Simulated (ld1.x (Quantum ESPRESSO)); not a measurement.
## Transferability test, PAW potential for Pd

palladium (Pd), PAW, made with ld1.x (Quantum ESPRESSO) 7.5 (LDA (PZ), fully relativistic). Core [Kr], reference 4d8 5s0 5p0 (charge +2). Waves: 5s (bound, empty): rcut 1.85, rcutus 2.35 bohr; 5s channel at 2.35 Ry: rcut 1.85, rcutus 2.35 bohr; 5p (bound, empty): rcut 1.70, rcutus 2.20 bohr; 5p channel at -0.1 Ry: rcut 1.70, rcutus 2.20 bohr; 4d (bound): rcut 1.85, rcutus 2.00 bohr; 4d channel at -0.6 Ry: rcut 1.85, rcutus 2.00 bohr. Local part: all-electron potential smoothed inside 2.30 bohr (lloc = -1). Core correction: a·sin(br)/r model core, default radius (ld1.x builds one for every PAW set, though the input has nlcc=.false.). Augmentation charge: PSQ, inside the norm-conserving radii.

Open shells are filled in proportion to 2j + 1 (rel_dist='average').

Energies are relative to the spin-unpolarised reference configuration 4d8 5s0 5p0; without spin polarisation the order of configurations can differ from experiment. Not all tests gave a result: 1 of 7 tests not solved or not reliable. Left out of the table: 4d9 5s0 5p1 (solver errors, printed error -995 meV).

| valence configuration | charge | ΔE all-electron (eV) | error AE − PS (meV) |
| --- | --- | --- | --- |
| 4d10 5s0 5p0 | 0 | -30.475 | -143 |
| 4d9 5s0 5p0 | +1 | -21.082 | -63 |
| 4d7 5s0 5p0 | +3 | 34.593 | -135 |
| 4d6 5s0 5p0 | +4 | 84.140 | -696 |
| 4d9.5 5s0 5p0 | +0.5 | -27.103 | -109 |
| 4d9 5s1 5p0 | 0 | -29.036 | -44 |

Levels in the configuration 4d9.5 5s0 5p0:

| level | all-electron (eV) | pseudo (eV) |
| --- | --- | --- |
| 4d j=3/2 | -9.565 | -9.479 |
| 4d j=5/2 | -9.104 | -9.023 |

The ghost test of this file was not conclusive.

The calculation behind this took 2.8 s of wall time on one thread (processor not recorded).
